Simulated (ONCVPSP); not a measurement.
# cerium ONCV: all-electron and pseudo phase curves

cerium (Ce), optimised norm-conserving Vanderbilt (ONCV), made with ONCVPSP 4.0.1 (revPBE, scalar-relativistic). Core [Kr] 4d10, reference 4f1 5s2 5p6 5d1 6s1.75 6p0.25. Waves: 5s+6s: rc 2.25 bohr, ncon 4, nbas 7, qcut 5.1 1/bohr, 2 projectors; 5p+6p: rc 3.15 bohr, ncon 4, nbas 7, qcut 5.4 1/bohr, 2 projectors; 5d: rc 2.55 bohr, ncon 4, nbas 7, qcut 4.1 1/bohr, 2 projectors, debl 2.6 Ha; 4f: rc 1.65 bohr, ncon 4, nbas 8, qcut 11.9 1/bohr, 3 projectors, debl 3.3 Ha. Local part: polynomial inside 1.20 bohr (lpopt 3, dvloc0 -1 Ha). Core correction: Teter function, fcfact 4.5, rcfact 1.75.

The phase is arctan(r·R′/R) of the radial function R(r), unwrapped; energies in Ha, scanned from -3 to 5 Ha. A pole is an energy at which the radial function vanishes at the test radius. The pseudo phase is shifted by a multiple of π to meet the all-electron one at the reference energy, and phase errors are pseudo minus all-electron; the curves can meet again beyond the range given. Levels narrower than the energy grid can be missing from the lists of poles. Where the grid stepped over a known ghost or core level, its pole and its step of π were put in at the level’s energy.

```tsv
channel	radius (bohr)	reference energy (Ha)	poles, all-electron	poles, pseudo	unbroken range about the reference energy with phases within 0.05 rad	phase error 1 Ha above the reference energy (rad)
s	2.28	-0.14	-1.15, 4.12	-1.46, -1.15, 4.06	above -1.5	+0.001
p	3.20	-0.05	-0.80, 1.58	-0.80, 1.48, 2.09	below 1.7	-0.004
d	2.58	-0.12	0.64, 4.66	0.64, 4.53	the whole range	-0.001
f	1.68	-0.21	0.20	0.20	the whole range	-0.000
```

Note: ghosts flagged at negative energy: s at -39.7 eV; GHOST(+) flagged for p at 54.6 eV. A true bound ghost makes a file unfit for plane-wave use.

Phases in the f channel:

```json
{"E (Ha)": "-2.98", "all-electron": "1.255", "pseudo": "1.255"}
{"E (Ha)": "-2.54", "all-electron": "1.218", "pseudo": "1.218"}
{"E (Ha)": "-2.10", "all-electron": "1.166", "pseudo": "1.166"}
{"E (Ha)": "-1.66", "all-electron": "1.082", "pseudo": "1.082"}
{"E (Ha)": "-1.22", "all-electron": "0.915", "pseudo": "0.915"}
{"E (Ha)": "-0.78", "all-electron": "0.420", "pseudo": "0.420"}
{"E (Ha)": "-0.34", "all-electron": "-0.917", "pseudo": "-0.917"}
{"E (Ha)": "0.10", "all-electron": "-1.508", "pseudo": "-1.508"}
{"E (Ha)": "0.54", "all-electron": "-1.736", "pseudo": "-1.736"}
{"E (Ha)": "0.98", "all-electron": "-1.913", "pseudo": "-1.913"}
{"E (Ha)": "1.42", "all-electron": "-2.142", "pseudo": "-2.142"}
{"E (Ha)": "1.86", "all-electron": "-2.564", "pseudo": "-2.564"}
{"E (Ha)": "2.30", "all-electron": "-3.315", "pseudo": "-3.315"}
{"E (Ha)": "2.74", "all-electron": "-3.943", "pseudo": "-3.943"}
{"E (Ha)": "3.18", "all-electron": "-4.249", "pseudo": "-4.248"}
{"E (Ha)": "3.62", "all-electron": "-4.406", "pseudo": "-4.406"}
{"E (Ha)": "4.06", "all-electron": "-4.501", "pseudo": "-4.501"}
{"E (Ha)": "4.50", "all-electron": "-4.565", "pseudo": "-4.565"}
{"E (Ha)": "4.94", "all-electron": "-4.613", "pseudo": "-4.613"}
```

Cost: the ONCVPSP run behind this took 6.8 s on one thread (processor not recorded).
